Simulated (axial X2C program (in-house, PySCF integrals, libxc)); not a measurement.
**Curves of OPaO from open-shell CI on f(δφ)1 f(π)0**

Calculated with an axial X2C code built on PySCF integrals: two-component X2C with atomic mean-field Coulomb and Gaunt terms, basis O dyall-v3z, Pa dyall-v3z (cores contracted in-house). Orbitals come from Hartree–Fock averaged over the configuration Pa f(δφ)1 f(π)0; CI then distributes these electrons over the f(δφ), f(π) shells of Pa.

Scan along the symmetric stretch (R is each bond); masses O 15.995 u, Pa 231.036 u, O 15.995 u. Energies in cm⁻¹ from the lowest point; levels are followed by energy order within each Ω. Lowest level at 1.860 Å: 100% f(δφ)1.

| R (Å) | (1)Ω=5/2 | (1)Ω=3/2 | (1)Ω=7/2 | (2)Ω=5/2 |
| --- | --- | --- | --- | --- |
| 1.730 | 6812 | 7803 | 11068 | 11227 |
| 1.795 | 1732 | 3471 | 5999 | 6918 |
| 1.860 | 0 | 2396 | 4306 | 5897 |
| 1.934 | 1227 | 4239 | 5589 | 7820 |
| 2.009 | 5215 | 8706 | 9638 | 12377 |
| 2.093 | 12222 | 16087 | 16711 | 19862 |
| 2.195 | 23370 | 27498 | 27933 | 31399 |

Problem. Fit the curves (1)Ω=5/2, (1)Ω=3/2, (1)Ω=7/2, (2)Ω=5/2 near their minima.

Solution. From the open-shell CI curves, Te from the lowest:

```tsv
level	Te (cm⁻¹)	Re (Å)	ωe (cm⁻¹)
(1)Ω=5/2	0	1.868	800.7
(1)Ω=3/2	2397	1.852	805.1
(1)Ω=7/2	4311	1.867	803.7
(2)Ω=5/2	5890	1.851	809.8
```

Without dynamic correlation distances can be off by several hundredths of an Å (long for ionic bonds, short for multiple bonds) and the wavenumbers are rough.

Dynamic correlation is missing, so gaps between terms are too wide and other configurations may lie lower; the lowest level listed is that of this model, not necessarily the ground state. At most 6 roots were kept for each Ω > 0 (twice that for Ω = 0) within 3.5 eV of the lowest, so higher up levels can be missing between those listed; levels with Ω > 0 are doubly degenerate and listed once, Ω = 0 levels singly. States that fill the shells left empty in the average are placed too high. The molecule was held linear; bending was not examined.

Time and hardware: 9 timed runs behind this (inputs of 3 atoms) needed 3 to 80 s of wall time each (median 5.6 s), on one thread of Arm Neoverse V2. The hosts were shared, so the times are rough.
